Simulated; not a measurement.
Reaction (homolysis of the C–Si bond): `C[SiH](Cl)N[SiH2]Cl` → `[CH3]`• + `Cl[SiH]N[SiH2]Cl`•

Program: an electronic-structure code. Geometries: PBE0-D4/def2-TZVP. ΔE: electronic, gas phase. CCSD(T)/CBS is the MP2 limit (def2-TZVPP, def2-QZVPP) plus CCSD(T) − MP2 in def2-TZVPP, frozen cores. This one scheme is used for every species. Open shells (•) are unrestricted, without spin–orbit coupling. One conformer a species, not always the lowest.

| species | CCSD(T)/CBS(def2) energy (Eh) |
| --- | --- |
| `C[SiH](Cl)N[SiH2]Cl` | -1594.86799 |
| `[CH3]`• | -39.78218 |
| `Cl[SiH]N[SiH2]Cl`• | -1554.92842 |

**Question.** Work out ΔE.

**Answer.** ΔE = (-39.78218) + (-1554.92842) − (-1594.86799) = 0.15739 Eh = +98.8 kcal/mol.

Largest T1 diagnostic among the species: 0.012.

The D4 term adds +3.5 kcal/mol with B3LYP and +2.0 kcal/mol with PBE0; it sums over pairs of atoms, weighted by their polarisabilities, and B3LYP, whose exchange is more repulsive, gets the larger term. From PBE to PBE0 (25 % exact exchange), in def2-TZVPP and without D4, ΔE moves by +1.0 kcal/mol.

B3LYP here is the variant with VWN-RPA as its local correlation; programs differ in this.

Wall-clock times of runs on species here (4 to 13 atoms): PBE0-D4/def2-TZVP vibrational analysis, 3.1 s on 2 threads; PBE0-D4/def2-TZVP relaxation (3 runs), 1.4 to 97 s each on 2 threads, plus one NVIDIA H100 GPU for 2 of the runs. The processor was AMD EPYC 7R13 (where recorded). Some hosts and some GPUs were shared, and the program was a development build.
